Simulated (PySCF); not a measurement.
Members of one series of related molecules.

All values: PBE0/pcSseg-1 (PySCF) at GFN2-xTB geometries, gas phase, one conformer each.

Task: Rank by HOMO energy, highest first.
A. `C#C[C@@H](C#CC)[Si](F)(P)P`
B. `C#CC[Si](F)(P)P`
C. `C#C[C@@H](CF)[Si](F)(P)P`

Result: A (-7.23 eV), B (-7.36 eV), C (-7.55 eV).

Task: Rank by dipole moment, lowest first.
A. `[CH:1]#[C:2][C@H:3]([CH2:4][CH3:5])[Si:6]([F:7])([PH2:8])[PH2:9]` with C2–C3–C4–C5 62°, C2–C3–Si6–F7 -158°, C3–Si6–P8–H -177° and 91°, C3–Si6–P9–H 107° and 14°
B. `[CH:1]#[C:2][C@@H:3]([CH2:4][CH:5]=[CH2:6])[Si:7]([F:8])([PH2:9])[PH2:10]` with C2–C3–C4–C5 -172°, C3–C4–C5–C6 112°, C2–C3–Si7–F8 156°, C3–Si7–P9–H -68° and -161°, C3–Si7–P10–H 69° and 162°
C. `[CH:1]#[C:2][C@@H:3]([CH:4]([F:5])[F:6])[Si:7]([F:8])([PH2:9])[PH2:10]` with C2–C3–C4–F5 72°, C2–C3–Si7–F8 -22°, C3–Si7–P9–H 91° and -176°, C3–Si7–P10–H -70° and -162°
D. `[CH:1]#[C:2][C@H:3]([CH2:4][SiH3:5])[Si:6]([F:7])([PH2:8])[PH2:9]` with C2–C3–C4–Si5 -55°, C2–C3–Si6–F7 -89°, C3–Si6–P8–H 21° and -72°, C3–Si6–P9–H 178° and -89°
E. `[CH:1]#[C:2][C@@H:3]([C:4]#[C:5][CH3:6])[Si:7]([F:8])([PH2:9])[PH2:10]` with C2–C3–Si7–F8 77°, C3–Si7–P9–H 25° and -68°, C3–Si7–P10–H 82° and 175°

Result: A (1.36 D), D (1.87 D), B (2.13 D), C (2.41 D), E (3.12 D).

All values together:

```json
{"SMILES": "C#CC[Si](F)(P)P", "change": "parent", "formula": "C3H7FP2Si", "μ (D)": "2.22", "HOMO (eV)": "-7.36", "LUMO (eV)": "-0.44", "lowest IAO charge (e)": "-0.567 (C)", "highest IAO charge (e)": "+0.998 (Si)", "lowest Hirshfeld charge (e)": "-0.213 (F)", "highest Hirshfeld charge (e)": "+0.360 (Si)"}
{"SMILES": "C#C[C@H](C[SiH3])[Si](F)(P)P", "change": "H on C replaced by CH2SiH3", "formula": "C4H11FP2Si2", "μ (D)": "1.87", "HOMO (eV)": "-7.57", "LUMO (eV)": "-0.77", "lowest IAO charge (e)": "-0.537 (F)", "highest IAO charge (e)": "+0.988 (Si)", "lowest Hirshfeld charge (e)": "-0.211 (F)", "highest Hirshfeld charge (e)": "+0.356 (Si)"}
{"SMILES": "C#C[C@@H](CF)[Si](F)(P)P", "change": "H on C replaced by CH2F", "formula": "C4H8F2P2Si", "μ (D)": "2.04", "HOMO (eV)": "-7.55", "LUMO (eV)": "-0.46", "lowest IAO charge (e)": "-0.541 (F)", "highest IAO charge (e)": "+0.986 (Si)", "lowest Hirshfeld charge (e)": "-0.209 (F)", "highest Hirshfeld charge (e)": "+0.351 (Si)"}
{"SMILES": "C#C[C@@H](CC=C)[Si](F)(P)P", "change": "H on C replaced by allyl", "formula": "C6H11FP2Si", "μ (D)": "2.13", "HOMO (eV)": "-7.30", "LUMO (eV)": "-0.40", "lowest IAO charge (e)": "-0.536 (F)", "highest IAO charge (e)": "+0.980 (Si)", "lowest Hirshfeld charge (e)": "-0.205 (F)", "highest Hirshfeld charge (e)": "+0.355 (Si)"}
{"SMILES": "C#C[C@H](CC)[Si](F)(P)P", "change": "H on C replaced by C2H5", "formula": "C5H11FP2Si", "μ (D)": "1.36", "HOMO (eV)": "-7.53", "LUMO (eV)": "-0.23", "lowest IAO charge (e)": "-0.541 (F)", "highest IAO charge (e)": "+0.980 (Si)", "lowest Hirshfeld charge (e)": "-0.216 (F)", "highest Hirshfeld charge (e)": "+0.356 (Si)"}
{"SMILES": "C#C[C@@H](C#CC)[Si](F)(P)P", "change": "H on C replaced by propynyl", "formula": "C6H9FP2Si", "μ (D)": "3.12", "HOMO (eV)": "-7.23", "LUMO (eV)": "-0.50", "lowest IAO charge (e)": "-0.535 (F)", "highest IAO charge (e)": "+1.006 (Si)", "lowest Hirshfeld charge (e)": "-0.209 (F)", "highest Hirshfeld charge (e)": "+0.359 (Si)"}
{"SMILES": "C#C[C@@H](C(F)F)[Si](F)(P)P", "change": "H on C replaced by CHF2", "formula": "C4H7F3P2Si", "μ (D)": "2.41", "HOMO (eV)": "-7.37", "LUMO (eV)": "-0.71", "lowest IAO charge (e)": "-0.531 (F)", "highest IAO charge (e)": "+0.981 (Si)", "lowest Hirshfeld charge (e)": "-0.201 (F)", "highest Hirshfeld charge (e)": "+0.343 (Si)"}
```

Conformers: `[CH:1]#[C:2][CH2:3][Si:4]([F:5])([PH2:6])[PH2:7]` with C2–C3–Si4–F5 173°, C3–Si4–P6–H -147° and -54°, C3–Si4–P7–H 158° and 65°; `[CH:1]#[C:2][C@H:3]([CH2:4][SiH3:5])[Si:6]([F:7])([PH2:8])[PH2:9]` with C2–C3–C4–Si5 -55°, C2–C3–Si6–F7 -89°, C3–Si6–P8–H 21° and -72°, C3–Si6–P9–H 178° and -89°; `[CH:1]#[C:2][C@@H:3]([CH2:4][F:5])[Si:6]([F:7])([PH2:8])[PH2:9]` with C2–C3–C4–F5 67°, C2–C3–Si6–F7 179°, C3–Si6–P8–H 61° and -32°, C3–Si6–P9–H -72° and -165°; `[CH:1]#[C:2][C@@H:3]([CH2:4][CH:5]=[CH2:6])[Si:7]([F:8])([PH2:9])[PH2:10]` with C2–C3–C4–C5 -172°, C3–C4–C5–C6 112°, C2–C3–Si7–F8 156°, C3–Si7–P9–H -68° and -161°, C3–Si7–P10–H 69° and 162°; `[CH:1]#[C:2][C@H:3]([CH2:4][CH3:5])[Si:6]([F:7])([PH2:8])[PH2:9]` with C2–C3–C4–C5 62°, C2–C3–Si6–F7 -158°, C3–Si6–P8–H -177° and 91°, C3–Si6–P9–H 107° and 14°; `[CH:1]#[C:2][C@@H:3]([C:4]#[C:5][CH3:6])[Si:7]([F:8])([PH2:9])[PH2:10]` with C2–C3–Si7–F8 77°, C3–Si7–P9–H 25° and -68°, C3–Si7–P10–H 82° and 175°; `[CH:1]#[C:2][C@@H:3]([CH:4]([F:5])[F:6])[Si:7]([F:8])([PH2:9])[PH2:10]` with C2–C3–C4–F5 72°, C2–C3–Si7–F8 -22°, C3–Si7–P9–H 91° and -176°, C3–Si7–P10–H -70° and -162°.

Task: Give the shifts from the parent, `C#CC[Si](F)(P)P`.

Result: 
```json
{"SMILES": "C#C[C@H](C[SiH3])[Si](F)(P)P", "change in μ (D)": "-0.35", "change in HOMO (eV)": "-0.21", "change in LUMO (eV)": "-0.33"}
{"SMILES": "C#C[C@@H](CF)[Si](F)(P)P", "change in μ (D)": "-0.18", "change in HOMO (eV)": "-0.19", "change in LUMO (eV)": "-0.02"}
{"SMILES": "C#C[C@@H](CC=C)[Si](F)(P)P", "change in μ (D)": "-0.09", "change in HOMO (eV)": "+0.06", "change in LUMO (eV)": "+0.04"}
{"SMILES": "C#C[C@H](CC)[Si](F)(P)P", "change in μ (D)": "-0.86", "change in HOMO (eV)": "-0.17", "change in LUMO (eV)": "+0.21"}
{"SMILES": "C#C[C@@H](C#CC)[Si](F)(P)P", "change in μ (D)": "+0.90", "change in HOMO (eV)": "+0.13", "change in LUMO (eV)": "-0.06"}
{"SMILES": "C#C[C@@H](C(F)F)[Si](F)(P)P", "change in μ (D)": "+0.19", "change in HOMO (eV)": "-0.01", "change in LUMO (eV)": "-0.27"}
```

Run times: 7 timed runs behind this (PBE0/pcSseg-1 NMR shielding; inputs of 14 to 21 atoms) needed 51 s to 2.1 min of wall time each (median 65 s), on one thread of Arm Neoverse N1 or Arm Neoverse V1. The hosts were shared, so the times are rough.
